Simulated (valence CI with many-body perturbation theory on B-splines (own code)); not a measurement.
# Ds38+: E2, M1 decay

Level of theory: configuration interaction combined with many-body perturbation theory (CI+MBPT): four valence electrons over a frozen Dirac-Fock core [Xe] 4f14, a basis of 9 s, 9 p, 10 d, 8 f, 5 g, 3 h, 1 i functions for each j, with the one-electron correlation potential Σ1 (screened to all orders), the two-electron term Σ2, the three-electron term Σ3, Breit, model QED; selected single and double excitations, second order for the rest (own B-spline code, finite nucleus).

The last digits are not significant, and no measured levels were compared; by estimate large intervals hold to a few tenths of a per cent, small ones and those within an open d or f shell to about a per cent. The list stops below the first excitations out of the core. Only levels of the ground parity were solved; by the run's estimate the other parity begins above the list, which can be wrong where configurations are misplaced.

Lines 1 to 50 of 103 in falling wavelength, among levels below 1017200 cm⁻¹, chosen from the decays that carry over 1 % of a level's rate. Wavelengths and rates use the calculated energies. Electric multipoles are in the length gauge, E1 and E2 with the static RPA response of the core. Weak lines are less certain than strong ones. Lines between different terms over intervals too small for the method are left out, as are lines whose strength nearly cancels. The highest levels of a list are the least certain. Branching is blank where the lifetime is uncertain.

Levels are named by their leading jj configuration (3d3/2^4 stands for four electrons in 3d with j = 3/2), which in mixed levels can hold well under half, so a name can repeat and another be missing. Letters in brackets count levels of one name in rising energy.

| λ vac (nm) | Upper | Lower | Type | A (s⁻¹) | Branch % |
| --- | --- | --- | --- | --- | --- |
| 1343 | (5d3/2^3 5d5/2) J=3 | (5d3/2^3 5d5/2) J=2 | M1 | 3.85e+00 |  |
| 1006 | (5d3/2^2 5d5/2^2) J=6 | (5d3/2^2 5d5/2^2) J=5 | M1 | 6.41e+00 | 1.6 |
| 689.6 | (5d3/2^3 5d5/2) J=3 | (5d3/2^3 5d5/2) J=4 | M1 | 2.10e+01 |  |
| 249.0 | (5d3/2^3 5d5/2) J=2 | (5d3/2^3 5d5/2) J=1 | M1 | 7.11e+02 | 29.1 |
| 227.8 | (5d3/2^2 5d5/2^2) J=2 [d] | (5d3/2^2 5d5/2^2) J=2 [c] | M1 | 6.34e+02 | 2.3 |
| 132.9 | (5d3/2^2 5d5/2^2) J=2 [d] | (5d3/2^2 5d5/2^2) J=2 [b] | M1 | 3.49e+02 | 1.3 |
| 89.39 | (5d3/2^2 5d5/2^2) J=2 [d] | (5d3/2^2 5d5/2^2) J=3 [a] | M1 | 7.29e+02 | 2.7 |
| 75.70 | (5d3/2^2 5d5/2^2) J=0 [b] | (5d3/2^2 5d5/2^2) J=1 | M1 | 9.52e+03 | 8.2 |
| 48.77 | (5d3/2 5d5/2^3) J=4 [a] | (5d3/2^2 5d5/2^2) J=4 [c] | M1 | 1.13e+04 | 1.3 |
| 48.34 | (5d3/2 5d5/2^3) J=3 [a] | (5d3/2^2 5d5/2^2) J=4 [c] | M1 | 1.55e+04 | 1.6 |
| 48.08 | (5d3/2 5d5/2^3) J=1 [b] | (5d3/2^2 5d5/2^2) J=0 [b] | M1 | 5.57e+04 | 8.4 |
| 47.27 | (5d3/2 5d5/2^3) J=2 [a] | (5d3/2^2 5d5/2^2) J=2 [d] | M1 | 1.24e+04 | 1.7 |
| 46.04 | (5d3/2 5d5/2^3) J=3 [b] | (5d3/2^2 5d5/2^2) J=2 [d] | M1 | 2.07e+04 | 3.7 |
| 45.70 | (5d3/2 5d5/2^3) J=3 [a] | (5d3/2^2 5d5/2^2) J=2 [c] | M1 | 1.34e+04 | 1.4 |
| 41.92 | (5d3/2^2 5d5/2^2) J=2 [a] | (5d3/2^3 5d5/2) J=3 | M1 | 1.34e+04 | 1.9 |
| 40.66 | (5d3/2^2 5d5/2^2) J=2 [a] | (5d3/2^3 5d5/2) J=2 | M1 | 1.13e+05 | 15.7 |
| 40.14 | (5d3/2 5d5/2^3) J=3 [b] | (5d3/2^2 5d5/2^2) J=4 [c] | M1 | 6.43e+03 | 1.1 |
| 40.07 | (5d3/2^2 5d5/2^2) J=4 [a] | (5d3/2^3 5d5/2) J=3 | M1 | 4.50e+04 | 10.3 |
| 39.97 | (5d3/2 5d5/2^3) J=3 [a] | (5d3/2^2 5d5/2^2) J=2 [b] | M1 | 1.74e+04 | 1.8 |
| 39.88 | (5d3/2 5d5/2^3) J=1 [b] | (5d3/2^2 5d5/2^2) J=2 [d] | M1 | 1.26e+05 | 19.0 |
| 39.65 | (5d3/2^2 5d5/2^2) J=3 [a] | (5d3/2^3 5d5/2) J=3 | M1 | 2.52e+05 | 58.1 |
| 39.60 | (5d3/2 5d5/2^3) J=3 [a] | (5d3/2^2 5d5/2^2) J=4 [b] | M1 | 3.67e+04 | 3.8 |
| 39.55 | (5d3/2 5d5/2^3) J=3 [c] | (5d3/2^2 5d5/2^2) J=2 [d] | M1 | 4.67e+04 | 9.7 |
| 39.15 | (5d3/2 5d5/2^3) J=2 [a] | (5d3/2^2 5d5/2^2) J=2 [c] | M1 | 2.68e+04 | 3.7 |
| 39.13 | (5d3/2 5d5/2^3) J=4 [a] | (5d3/2^2 5d5/2^2) J=3 [b] | M1 | 1.20e+04 | 1.4 |
| 38.52 | (5d3/2^2 5d5/2^2) J=3 [a] | (5d3/2^3 5d5/2) J=2 | M1 | 1.78e+05 | 41.0 |
| 38.30 | (5d3/2 5d5/2^3) J=3 [b] | (5d3/2^2 5d5/2^2) J=2 [c] | M1 | 1.07e+04 | 1.9 |
| 38.21 | (5d3/2 5d5/2^3) J=2 [b] | (5d3/2^2 5d5/2^2) J=2 [d] | M1 | 2.08e+04 | 4.4 |
| 38.08 | (5d3/2 5d5/2^3) J=1 [a] | (5d3/2^2 5d5/2^2) J=2 [b] | M1 | 3.28e+04 | 2.8 |
| 37.87 | (5d3/2^2 5d5/2^2) J=4 [a] | (5d3/2^3 5d5/2) J=4 | M1 | 3.91e+05 | 89.6 |
| 37.81 | (5d3/2^3 5d5/2) J=1 | (5d3/2^4) J=0 | M1 | 4.34e+05 | 100.0 |
| 36.81 | (5d3/2 5d5/2^3) J=5 | (5d3/2^2 5d5/2^2) J=4 [b] | M1 | 1.81e+05 | 37.4 |
| 36.60 | (5d3/2 5d5/2^3) J=4 [a] | (5d3/2^2 5d5/2^2) J=5 | M1 | 3.72e+04 | 4.3 |
| 36.14 | (5d3/2 5d5/2^3) J=1 [a] | (5d3/2^2 5d5/2^2) J=1 | M1 | 2.25e+05 | 19.5 |
| 35.91 | (5d3/2^2 5d5/2^2) J=5 | (5d3/2^3 5d5/2) J=4 | M1 | 2.11e+05 | 99.7 |
| 35.51 | (5d3/2^2 5d5/2^2) J=3 [b] | (5d3/2^3 5d5/2) J=3 | M1 | 6.24e+04 | 22.9 |
| 35.44 | (5d3/2^2 5d5/2^2) J=1 | (5d3/2^3 5d5/2) J=2 | M1 | 3.89e+05 | 99.1 |
| 35.19 | (5d3/2 5d5/2^3) J=5 | (5d3/2^2 5d5/2^2) J=6 | M1 | 9.13e+04 | 18.8 |
| 35.12 | (5d3/2 5d5/2^3) J=3 [c] | (5d3/2^2 5d5/2^2) J=4 [c] | M1 | 2.22e+05 | 45.9 |
| 35.09 | (5d3/2 5d5/2^3) J=4 [a] | (5d3/2^2 5d5/2^2) J=3 [a] | M1 | 2.00e+05 | 23.1 |
| 34.95 | (5d3/2^2 5d5/2^2) J=2 [a] | (5d3/2^3 5d5/2) J=1 | M1 | 5.93e+05 | 82.3 |
| 34.91 | (5d3/2^2 5d5/2^2) J=4 [b] | (5d3/2^3 5d5/2) J=3 | M1 | 8.44e+04 | 96.0 |
| 34.87 | (5d3/2 5d5/2^3) J=2 [a] | (5d3/2^2 5d5/2^2) J=2 [b] | M1 | 1.99e+05 | 27.2 |
| 34.87 | (5d3/2 5d5/2^3) J=3 [a] | (5d3/2^2 5d5/2^2) J=3 [a] | M1 | 3.23e+05 | 33.6 |
| 34.83 | (5d3/2 5d5/2^3) J=6 | (5d3/2^2 5d5/2^2) J=6 | M1 | 1.82e+05 | 45.6 |
| 34.79 | (5d3/2 5d5/2^3) J=4 [b] | (5d3/2^2 5d5/2^2) J=4 [c] | M1 | 1.37e+05 | 27.7 |
| 34.79 | (5d3/2^2 5d5/2^2) J=0 [a] | (5d3/2^3 5d5/2) J=1 | M1 | 9.55e+05 | 100.0 |
| 34.77 | (5d3/2 5d5/2^3) J=4 [a] | (5d3/2^2 5d5/2^2) J=4 [a] | M1 | 6.01e+05 | 69.5 |
| 34.67 | (5d3/2^2 5d5/2^2) J=6 | (5d3/2^3 5d5/2) J=4 | E2 | 3.87e+02 | 98.4 |
| 34.62 | (5d3/2^2 5d5/2^2) J=2 [b] | (5d3/2^3 5d5/2) J=3 | M1 | 2.77e+03 | 2.1 |

Run time: the calculation behind this took 2.6 min (wall time) on one thread of AMD EPYC 7B13 (Zen 3). The host was shared, so the time is rough.
